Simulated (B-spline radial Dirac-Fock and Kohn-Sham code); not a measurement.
## Th⁷⁵⁺: scattering cross sections and density moments

System: thorium as Th⁷⁵⁺, 1s2 2s2 2p6 3s2 3p3.

The run's input, task.json:

```json
{"items": [{
  "Z": 90,
  "q": 75,
  "cfg": [[1, 0, 2], [2, 0, 2], [2, 1, 6], [3, 0, 2], [3, 1, 3]],
  "A": 232,
  "rrms": 5.7848,
  "do": ["scatter"],
  "s": [0.0, 0.04, 0.05, 0.06, 0.08, 0.1, 0.13, 0.16, 0.21, 0.27, 0.35, 0.45, 0.59, 0.76, 0.98, 1.26, 1.63, 2.11, 2.72, 3.51, 4.54, 5.86, 7.57],
  "pz": [0, 0.1, 0.14, 0.2, 0.28, 0.4, 0.56, 0.79, 1.1, 1.6, 2.2, 3.2, 4.5, 6.3, 8.9, 13.0, 18.0, 25.0, 35.0, 50.0, 71.0],
  "hv_scatter": [1000, 2000, 5000, 17479.3, 20000, 50000, 100000, 500000]
}]}
```

Command: `python xray_run.py task.json out`

Method: Dirac-Fock densities. Computed with an atomic code on a B-spline grid.

- Sum of ⟨r⟩: 1.175 bohr
- Sum of ⟨r²⟩: 0.1467 bohr²
- Sum of ⟨1/r⟩: 499.75 per bohr
- Langevin diamagnetic susceptibility: -0.116 × 10⁻⁶ cm³/mol
- Lamb shielding (α²/3)Σ⟨1/r⟩: 8871 ppm

Coherent scattering is the Thomson cross section weighted by f₀², without anomalous dispersion; incoherent scattering is Klein-Nishina weighted by S. The Lamb formula is the non-relativistic shielding expression. Electron correlation is left out. A dash stands where the photon energy is too low for the impulse approximation behind that column.

| hν (keV) | coherent (b) | incoherent (b) | incoherent per electron (b) |
| --- | --- | --- | --- |
| 1 | 149.6 | – | – |
| 2 | 149.4 | – | – |
| 5 | 147.9 | – | – |
| 17.4793 | 130.9 | – | – |
| 20 | 126.1 | – | – |
| 50 | 71.98 | 2.656 | 0.177 |
| 100 | 33.99 | 3.898 | 0.260 |
| 500 | 2.615 | 3.863 | 0.258 |

Incoherent scattering overtakes coherent scattering between 100 and 500 keV.
